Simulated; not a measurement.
Po, configuration [Xe] 4f14 5d(3/2: 4, 5/2: 6) 6s2 6p4.

Method: Dirac Kohn-Sham, BLYP, spin-unpolarised, spherical densities, finite nucleus; open shells fill j = l - 1/2 first; Fermi nuclear charge, rms radius 5.5628 fm; computed with a radial shooting solver on a logarithmic mesh with Libxc functionals.

Energy parts (Ry):
| part | energy |
|---|---|
| total | -44483.1097 |
| kinetic | 52197.6739 |
| electron-nucleus | -112919.7048 |
| Hartree | 17055.2047 |
| exchange-correlation | -816.2834 |

Orbitals (lengths in bohr, moments of r in powers of bohr):
orbital  occ.  eigenvalue (Ry)       <r^4>      <r^2>
1s1/2       2        -6838.492   3.139e-07  0.0003357
2s1/2       2        -1233.153  0.00004449   0.005020
2p1/2       2        -1186.017  0.00002605   0.003516
2p3/2       4        -1005.449  0.00004324   0.004694
3s1/2       2        -299.1834    0.001600    0.03249
3p1/2       2        -277.7064    0.001378    0.02944
3p3/2       4        -237.1404    0.001999    0.03573
3d3/2       4        -201.8117    0.001300    0.02715
3d5/2       6        -193.2437    0.001452    0.02885
4s1/2       2        -69.49995     0.03447     0.1547
4p1/2       2        -60.09164     0.03605     0.1563
4p3/2       4        -50.02535     0.05128     0.1867
4d3/2       4        -34.68766     0.05791     0.1922
4d5/2       6        -32.80933     0.06420     0.2025
4f5/2       6        -12.85922     0.08922     0.2162
4f7/2       8        -12.41981     0.09427     0.2223
5s1/2       2        -12.52137      0.7720     0.7349
5p1/2       2         -9.20294       1.014     0.8315
5p3/2       4         -7.20399       1.507      1.011
5d3/2       4         -2.52525       3.905      1.537
5d5/2       6         -2.27258       4.532      1.649
6s1/2       2         -1.19863       35.98      4.825
6p1/2       2         -0.51385       98.49      7.610
6p3/2       2         -0.33985       193.0      10.50

The highest occupied level is 6p3/2 at -4.624 eV. The electron density at the nucleus is 3.217e+06 e/bohr^3. Summed over all electrons, <r^2> = 76.10 bohr^2, which gives a Langevin (diamagnetic) susceptibility term of -60.3 x 10^-6 cm^3/mol. The density falls to 0.001 e/bohr^3 at r = 4.72 bohr.

The run behind this needed 0.19 s (wall time) on one thread (processor not recorded).
